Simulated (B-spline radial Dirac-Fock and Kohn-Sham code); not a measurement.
# Ionisation of each subshell: Cf⁵⁺

System: the Cf⁵⁺ ion, configuration [Rn] 5f7, inside a Watson sphere of charge -5 and radius 1.8 Å (a model of the Madelung potential; inside it an electron's potential energy is raised by 40.0 eV); nuclear rms radius 5.8435 fm (A = 251).

Method: multi-electron Dirac-Fock with separately optimised hole states, Breit and Lamb-shift corrections added in first order. Computed with a radial finite-basis atomic code. Correlation energy is missing from these numbers. Energies are counted from the vacuum level.

All terms are in eV, carry their sign (relaxation lowers the binding energy) and add up to the binding energy; ⟨r⟩ is the mean radius of the orbital in the initial state.

```
  subshell  −ε (Koopmans)  relaxation    Gaunt  retardation      QED  binding energy  ⟨r⟩ (bohr)
    K (1s)       136001.8     -109.83  -664.78        64.76  -321.64        134970.3       0.012
   L1 (2s)        26253.6      -65.26   -83.72         6.68   -55.52         26055.8       0.051
L2 (2p1/2)        25349.2      -71.61  -140.29        12.61    -6.16         25143.8       0.041
L3 (2p3/2)        20078.1      -64.12   -85.66        21.17    -7.65         19941.9       0.052
   M1 (3s)         6871.3      -36.89   -17.06         1.41   -13.02          6805.7       0.133
M2 (3p1/2)         6458.4      -38.68   -28.34         2.03    -1.84          6391.5       0.125
M3 (3p3/2)         5212.4      -34.55   -16.77         4.37    -2.11          5163.4       0.145
M4 (3d3/2)         4572.2      -38.53   -12.58         1.26     0.86          4523.2       0.125
M5 (3d5/2)         4330.9      -37.23    -8.87         1.38     0.28          4286.4       0.130
   N1 (4s)         1882.4      -17.19    -4.06         0.34    -3.53          1857.9       0.289
N2 (4p1/2)         1691.2      -17.43    -6.84         0.46    -0.41          1666.9       0.286
N3 (4p3/2)         1352.1      -15.28    -3.62         1.07    -0.51          1333.7       0.323
N4 (4d3/2)         1050.2      -15.72    -2.16         0.18     0.26          1032.8       0.317
N5 (4d5/2)          989.0      -15.10    -1.25         0.21     0.12           973.0       0.328
N6 (4f5/2)          591.0      -16.24    -0.02        -0.11     0.26           574.9       0.313
N7 (4f7/2)          574.5      -15.91     0.40        -0.10     0.20           559.1       0.318
   O1 (5s)          466.0       -6.67    -0.93         0.07    -0.91           457.6       0.593
O2 (5p1/2)          385.8       -6.39    -1.54         0.09    -0.08           377.8       0.612
O3 (5p3/2)          299.9       -5.26    -0.72         0.25    -0.10           294.0       0.688
O4 (5d3/2)          179.0       -4.56    -0.27         0.01     0.08           174.2       0.755
O5 (5d5/2)          165.7       -4.25    -0.09         0.02     0.05           161.5       0.781
 O6,7 (5f)          34.69       -2.44     0.16        -0.03     0.05           32.43       1.047
   P1 (6s)          88.14       -1.13    -0.18         0.01    -0.20           86.63       1.271
P2 (6p1/2)          60.19       -0.99    -0.28         0.01    -0.01           58.91       1.374
P3 (6p3/2)          43.00       -0.65    -0.11         0.04    -0.01           42.27       1.567
```

For the deepest level, K (1s), the Breit terms make up -0.445 % of the binding energy, QED -0.238 % and orbital relaxation -0.081 %.

Spin-orbit splittings: 2p 5201.9 eV, 3p 1228.2 eV, 3d 236.8 eV, 4p 333.2 eV, 4d 59.81 eV, 4f 15.86 eV, 5p 83.81 eV, 5d 12.76 eV.
